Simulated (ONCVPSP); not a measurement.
**Scattering properties, ONCV potential for niobium (Nb)**

| Property | Result |
| --- | --- |
| Element | niobium |
| Generator | ONCVPSP 4.0.1 |
| Type | optimised norm-conserving Vanderbilt (ONCV) |
| Functional | PBE |
| Relativity | scalar-relativistic |
| Frozen core | [Ar] 3d10 |
| Valence charge | 13 |
| Reference configuration | 4s2 4p6 4d4 5s1 |
| Partial waves | 4s+5s: rc 1.95 bohr, ncon 4, nbas 7, qcut 5 1/bohr, 2 projectors; 4p: rc 1.60 bohr, ncon 4, nbas 7, qcut 8.1 1/bohr, 2 projectors, debl 2.2 Ha; 4d: rc 1.65 bohr, ncon 5, nbas 9, qcut 6.6 1/bohr, 2 projectors, debl 2.3 Ha |
| Local potential | polynomial inside 1.15 bohr (lpopt 4, dvloc0 0 Ha) |
| Core correction | none |

The phase is arctan(r·R′/R) of the radial function R(r), unwrapped; energies in Ha, scanned from -4 to 5 Ha. A pole is an energy at which the radial function vanishes at the test radius. The pseudo phase is shifted by a multiple of π to meet the all-electron one at the reference energy, and phase errors are pseudo minus all-electron; the curves can meet again beyond the range given. Levels narrower than the energy grid can be missing from the lists of poles.

Task: For each channel, where are the poles, and over which energies does the pseudopotential scatter like the atom?

Result:

```
channel  radius (bohr)  reference energy (Ha)  poles, all-electron  poles, pseudo  unbroken range about the reference energy with phases within 0.05 rad  phase error 1 Ha above the reference energy (rad)
      s           1.98                  -0.15          -1.90, 4.34    -1.90, 3.84                                                              below 4.1                                             -0.005
      p           1.62                  -1.27                -0.01          -0.01                                                        the whole range                                             -0.000
      d           1.68                  -0.11                 1.70           1.70                                                        the whole range                                             -0.000
```

Phases in the s channel:

| E (Ha) | all-electron | pseudo |
| --- | --- | --- |
| -3.98 | 1.282 | 1.282 |
| -3.74 | 1.258 | 1.258 |
| -3.50 | 1.225 | 1.224 |
| -3.26 | 1.176 | 1.175 |
| -3.02 | 1.094 | 1.094 |
| -2.78 | 0.921 | 0.921 |
| -2.54 | 0.358 | 0.357 |
| -2.30 | -0.972 | -0.972 |
| -2.06 | -1.449 | -1.449 |
| -1.82 | -1.611 | -1.611 |
| -1.58 | -1.700 | -1.700 |
| -1.34 | -1.764 | -1.764 |
| -1.10 | -1.821 | -1.821 |
| -0.86 | -1.879 | -1.880 |
| -0.62 | -1.946 | -1.946 |
| -0.38 | -2.031 | -2.031 |
| -0.14 | -2.147 | -2.147 |
| 0.10 | -2.319 | -2.319 |
| 0.34 | -2.592 | -2.592 |
| 0.58 | -3.006 | -3.008 |
| 0.82 | -3.491 | -3.495 |
| 1.06 | -3.874 | -3.880 |
| 1.30 | -4.118 | -4.125 |
| 1.54 | -4.272 | -4.279 |
| 1.78 | -4.375 | -4.382 |
| 2.02 | -4.447 | -4.455 |
| 2.26 | -4.501 | -4.510 |
| 2.50 | -4.543 | -4.553 |
| 2.74 | -4.577 | -4.588 |
| 2.98 | -4.605 | -4.619 |
| 3.22 | -4.629 | -4.646 |
| 3.46 | -4.650 | -4.671 |
| 3.70 | -4.669 | -4.697 |
| 3.94 | -4.686 | -4.724 |
| 4.18 | -4.702 | -4.757 |
| 4.42 | -4.718 | -4.805 |
| 4.66 | -4.732 | -4.900 |
| 4.90 | -4.747 | -5.308 |

Cost: the ONCVPSP run behind this needed 4 s of wall time on one thread (processor not recorded).
